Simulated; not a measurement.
The geometry has C3v symmetry (within 0.05 Å) and had no frequency check at the DFT level, so a distortion to lower symmetry isn't ruled out.

Species: adamantane-like cage (HSi)3(methylSi)O6 (charge 0, multiplicity 1).

The numbers are results of an electronic-structure code with B3LYP-D3(BJ)/def2-SVP, not measurements. No frequencies were computed at this level.

Input:
```yaml
crystal:
  periodic: [false, false, false]
  atoms:
    - { symbol: Si, position_ang: [0.568969, 0.568445, 0.568619] }
    - { symbol: Si, position_ang: [0.56113, -1.407386, -1.389397] }
    - { symbol: Si, position_ang: [-1.389287, 0.561925, -1.407] }
    - { symbol: Si, position_ang: [-1.407427, -1.389028, 0.561769] }
    - { symbol: O, position_ang: [1.429402, -0.428572, -0.412166] }
    - { symbol: O, position_ang: [-0.411565, 1.429525, -0.42808] }
    - { symbol: O, position_ang: [-0.427958, -0.411974, 1.429541] }
    - { symbol: O, position_ang: [-2.265106, -0.408744, -0.425717] }
    - { symbol: O, position_ang: [-0.426624, -2.264953, -0.409264] }
    - { symbol: O, position_ang: [-0.409662, -0.425978, -2.26495] }
    - { symbol: H, position_ang: [1.385708, -2.238691, -2.206778] }
    - { symbol: H, position_ang: [-2.206432, 1.387189, -2.237857] }
    - { symbol: H, position_ang: [-2.238603, -2.206028, 1.386843] }
    - { symbol: C, position_ang: [1.644994, 1.644233, 1.64437] }
    - { symbol: H, position_ang: [1.903837, 1.128447, 2.558611] }
    - { symbol: H, position_ang: [1.129216, 2.558496, 1.903162] }
    - { symbol: H, position_ang: [2.559209, 1.902994, 1.128493] }
basis:
  gaussian: { orbitals: def2-svp }
hamiltonian:
  xc: b3lyp
  dispersion: d3bj
relax:
  max_steps: 150
```

Output:

```
Functional definition: B3LYP
1983 factors; integrals over basis functions are off by at most 3.3e-4 eV
mean field evaluation 1: about -44899.5301 eV, gradient 1.2e2 eV
mean field evaluation 2: about -44875.3897 eV, gradient 1.6e2 eV
mean field evaluation 4: about -44923.3936 eV, gradient 4.8e0 eV
mean field evaluation 8: about -44923.4568 eV, gradient 2.3e-1 eV
mean field evaluation 16: about -44923.4569 eV, gradient 3.9e-5 eV
mean field -44923.45687774 eV, -1650.9065900441 hartree, gradient 3.9e-5 eV, S^2 0.000000; 0 other end points of the search recorded, 0 dependent functions left out
reference -44923.45721108 eV, -1650.9066022944 hartree; 58, 58 occupied and 142, 142 virtual orbitals, 1983 factors
relax step   1: F+E_penalty+E_count = -44924.74849954 eV  Δ(F+E_penalty+E_count) = +0.000e0 eV  max|allowed force component| = 1.688e0 eV/Å  Δτ_max = 0.0000 Å  (27 SCF iters, accepted)
these checks for a lower state are left out or cut short: starts, cluster_reference, orbital_swaps, neighbouring_geometries, increment
1983 factors; integrals over basis functions are off by at most 3.3e-4 eV
mean field -44923.82921559 eV, -1650.9202732076 hartree, gradient 1.3e-5 eV, S^2 0.000000; 0 other end points of the search recorded, 0 dependent functions left out
reference -44923.82955179 eV, -1650.9202855630 hartree; 58, 58 occupied and 142, 142 virtual orbitals, 1983 factors
relax step   2: F+E_penalty+E_count = -44925.10547112 eV  Δ(F+E_penalty+E_count) = -3.570e-1 eV  max|allowed force component| = 8.266e-1 eV/Å  Δτ_max = 0.0543 Å  (29 SCF iters, accepted)
these checks for a lower state are left out or cut short: starts, cluster_reference, orbital_swaps, neighbouring_geometries, increment
1983 factors; integrals over basis functions are off by at most 3.3e-4 eV
mean field -44923.95856846 eV, -1650.9250268380 hartree, gradient 9.8e-6 eV, S^2 0.000000; 0 other end points of the search recorded, 0 dependent functions left out
reference -44923.95890679 eV, -1650.9250392714 hartree; 58, 58 occupied and 142, 142 virtual orbitals, 1983 factors
relax step   3: F+E_penalty+E_count = -44925.21845183 eV  Δ(F+E_penalty+E_count) = -1.130e-1 eV  max|allowed force component| = 1.004e-1 eV/Å  Δτ_max = 0.0879 Å  (28 SCF iters, accepted)
these checks for a lower state are left out or cut short: starts, cluster_reference, orbital_swaps, neighbouring_geometries, increment
1983 factors; integrals over basis functions are off by at most 3.3e-4 eV
mean field evaluation 32: about -44923.9466 eV, gradient 3.6e-2 eV
mean field -44923.96123286 eV, -1650.9251247530 hartree, gradient 9.4e-6 eV, S^2 0.000000; 0 other end points of the search recorded, 0 dependent functions left out
reference -44923.96157160 eV, -1650.9251372015 hartree; 58, 58 occupied and 142, 142 virtual orbitals, 1983 factors
relax step   4: F+E_penalty+E_count = -44925.22239026 eV  Δ(F+E_penalty+E_count) = -3.938e-3 eV  max|allowed force component| = 4.343e-2 eV/Å  Δτ_max = 0.0991 Å  (29 SCF iters, accepted)
these checks for a lower state are left out or cut short: starts, cluster_reference, orbital_swaps, neighbouring_geometries, increment
1983 factors; integrals over basis functions are off by at most 3.3e-4 eV
mean field -44923.93920285 eV, -1650.9243151652 hartree, gradient 1.3e-5 eV, S^2 0.000000; 0 other end points of the search recorded, 0 dependent functions left out
reference -44923.93954070 eV, -1650.9243275809 hartree; 58, 58 occupied and 142, 142 virtual orbitals, 1983 factors
relax step   5: F+E_penalty+E_count = -44925.20110419 eV  Δ(F+E_penalty+E_count) = +2.129e-2 eV  max|allowed force component| = 4.617e-1 eV/Å  Δτ_max = 0.1938 Å  (28 SCF iters, rejected (line search))
these checks for a lower state are left out or cut short: starts, cluster_reference, orbital_swaps, neighbouring_geometries, increment
1983 factors; integrals over basis functions are off by at most 3.3e-4 eV
mean field -44923.96305917 eV, -1650.9251918687 hartree, gradient 8.7e-6 eV, S^2 0.000000; 0 other end points of the search recorded, 0 dependent functions left out
reference -44923.96339768 eV, -1650.9252043088 hartree; 58, 58 occupied and 142, 142 virtual orbitals, 1983 factors
relax step   6: F+E_penalty+E_count = -44925.22427616 eV  Δ(F+E_penalty+E_count) = -1.886e-3 eV  max|allowed force component| = 7.124e-3 eV/Å  Δτ_max = 0.0691 Å  (29 SCF iters, accepted)
these checks for a lower state are left out or cut short: starts, cluster_reference, orbital_swaps, neighbouring_geometries, increment
1983 factors; integrals over basis functions are off by at most 3.3e-4 eV
mean field -44923.96289190 eV, -1650.9251857215 hartree, gradient 8.7e-6 eV, S^2 0.000000; 0 other end points of the search recorded, 0 dependent functions left out
reference -44923.96322985 eV, -1650.9251981412 hartree; 58, 58 occupied and 142, 142 virtual orbitals, 1983 factors
relax step   7: F+E_penalty+E_count = -44925.22409868 eV  Δ(F+E_penalty+E_count) = +1.775e-4 eV  max|allowed force component| = 1.257e-1 eV/Å  Δτ_max = 0.0976 Å  (29 SCF iters, rejected (line search))
these checks for a lower state are left out or cut short: starts, cluster_reference, orbital_swaps, neighbouring_geometries, increment
1983 factors; integrals over basis functions are off by at most 3.3e-4 eV
mean field evaluation 64: about -44923.9640 eV, gradient 8.7e-6 eV
mean field -44923.96395839 eV, -1650.9252249144 hartree, gradient 8.7e-6 eV, S^2 0.000000; 0 other end points of the search recorded, 0 dependent functions left out
reference -44923.96429658 eV, -1650.9252373428 hartree; 58, 58 occupied and 142, 142 virtual orbitals, 1983 factors
relax step   8: F+E_penalty+E_count = -44925.22516850 eV  Δ(F+E_penalty+E_count) = -8.923e-4 eV  max|allowed force component| = 1.869e-2 eV/Å  Δτ_max = 0.0482 Å  (29 SCF iters, accepted)
these checks for a lower state are left out or cut short: starts, cluster_reference, orbital_swaps, neighbouring_geometries, increment
1983 factors; integrals over basis functions are off by at most 3.3e-4 eV
mean field -44923.96440023 eV, -1650.9252411518 hartree, gradient 8.7e-6 eV, S^2 0.000000; 0 other end points of the search recorded, 0 dependent functions left out
reference -44923.96473814 eV, -1650.9252535698 hartree; 58, 58 occupied and 142, 142 virtual orbitals, 1983 factors
relax step   9: F+E_penalty+E_count = -44925.22565740 eV  Δ(F+E_penalty+E_count) = -4.889e-4 eV  max|allowed force component| = 4.241e-2 eV/Å  Δτ_max = 0.0490 Å  (29 SCF iters, accepted)
these checks for a lower state are left out or cut short: starts, cluster_reference, orbital_swaps, neighbouring_geometries, increment
1983 factors; integrals over basis functions are off by at most 3.3e-4 eV
mean field -44923.96469743 eV, -1650.9252520738 hartree, gradient 8.8e-6 eV, S^2 0.000000; 0 other end points of the search recorded, 0 dependent functions left out
reference -44923.96503526 eV, -1650.9252644887 hartree; 58, 58 occupied and 142, 142 virtual orbitals, 1983 factors
relax step  10: F+E_penalty+E_count = -44925.22593620 eV  Δ(F+E_penalty+E_count) = -2.788e-4 eV  max|allowed force component| = 3.305e-2 eV/Å  Δτ_max = 0.0218 Å  (30 SCF iters, accepted)
these checks for a lower state are left out or cut short: starts, cluster_reference, orbital_swaps, neighbouring_geometries, increment
1983 factors; integrals over basis functions are off by at most 3.3e-4 eV
mean field -44923.96499427 eV, -1650.9252629823 hartree, gradient 8.8e-6 eV, S^2 0.000000; 0 other end points of the search recorded, 0 dependent functions left out
reference -44923.96533201 eV, -1650.9252753941 hartree; 58, 58 occupied and 142, 142 virtual orbitals, 1983 factors
relax step  11: F+E_penalty+E_count = -44925.22622301 eV  Δ(F+E_penalty+E_count) = -2.868e-4 eV  max|allowed force component| = 1.227e-2 eV/Å  Δτ_max = 0.0305 Å  (29 SCF iters, accepted)
these checks for a lower state are left out or cut short: starts, cluster_reference, orbital_swaps, neighbouring_geometries, increment
1983 factors; integrals over basis functions are off by at most 3.3e-4 eV
mean field -44923.96504994 eV, -1650.9252650281 hartree, gradient 8.8e-6 eV, S^2 0.000000; 0 other end points of the search recorded, 0 dependent functions left out
reference -44923.96538764 eV, -1650.9252774385 hartree; 58, 58 occupied and 142, 142 virtual orbitals, 1983 factors
relax step  12: F+E_penalty+E_count = -44925.22629793 eV  Δ(F+E_penalty+E_count) = -7.492e-5 eV  max|allowed force component| = 5.030e-3 eV/Å  Δτ_max = 0.0230 Å  (30 SCF iters, accepted)
1983 factors; integrals over basis functions are off by at most 3.3e-4 eV
mean field evaluation 96: about -44899.9209 eV, gradient 1.2e2 eV
mean field -44923.96504994 eV, -1650.9252650281 hartree, gradient 8.8e-6 eV, S^2 0.000000; 1 other end points of the search recorded, 0 dependent functions left out
reference -44923.96538764 eV, -1650.9252774385 hartree; 58, 58 occupied and 142, 142 virtual orbitals, 1983 factors
Total energy: -44925.22663564 eV, -1650.9716274474 hartree
Atom 0 at     0.601577     0.601223     0.601314 Å, force    -0.000452    -0.000454    -0.000468 eV/Å
Atom 1 at     0.590240    -1.469586    -1.387276 Å, force    -0.000444     0.000213    -0.000170 eV/Å
Atom 2 at    -1.387273     0.591010    -1.469259 Å, force    -0.000161    -0.000424     0.000227 eV/Å
Atom 3 at    -1.469693    -1.386901     0.590888 Å, force     0.000222    -0.000155    -0.000421 eV/Å
Atom 4 at     1.464557    -0.458140    -0.381234 Å, force    -0.000110    -0.000410    -0.000166 eV/Å
Atom 5 at    -0.380821     1.464753    -0.457750 Å, force    -0.000190    -0.000112    -0.000435 eV/Å
Atom 6 at    -0.457726    -0.381005     1.464741 Å, force    -0.000436    -0.000182    -0.000111 eV/Å
Atom 7 at    -2.306639    -0.381909    -0.458909 Å, force     0.000721     0.000047    -0.000015 eV/Å
Atom 8 at    -0.459746    -2.306382    -0.382351 Å, force    -0.000005     0.000715     0.000043 eV/Å
Atom 9 at    -0.382778    -0.459113    -2.306407 Å, force     0.000056    -0.000021     0.000721 eV/Å
Atom 10 at     1.433135    -2.350124    -2.199069 Å, force    -0.000070    -0.000017     0.000203 eV/Å
Atom 11 at    -2.198880     1.434359    -2.349534 Å, force     0.000202    -0.000070    -0.000017 eV/Å
Atom 12 at    -2.350129    -2.198415     1.434160 Å, force    -0.000016     0.000201    -0.000070 eV/Å
Atom 13 at     1.661248     1.660362     1.660542 Å, force     0.003991     0.004004     0.003985 eV/Å
Atom 14 at     2.268426     1.037371     2.334945 Å, force    -0.003639     0.005015    -0.004696 eV/Å
Atom 15 at     1.038546     2.334944     2.267817 Å, force     0.005030    -0.004709    -0.003636 eV/Å
Atom 16 at     2.335757     2.267454     1.037582 Å, force    -0.004700    -0.003641     0.005027 eV/Å
Dipole moment:     0.144328     0.144252     0.144262 e Å
```

Cost: about 4 core-minutes (a rough figure).
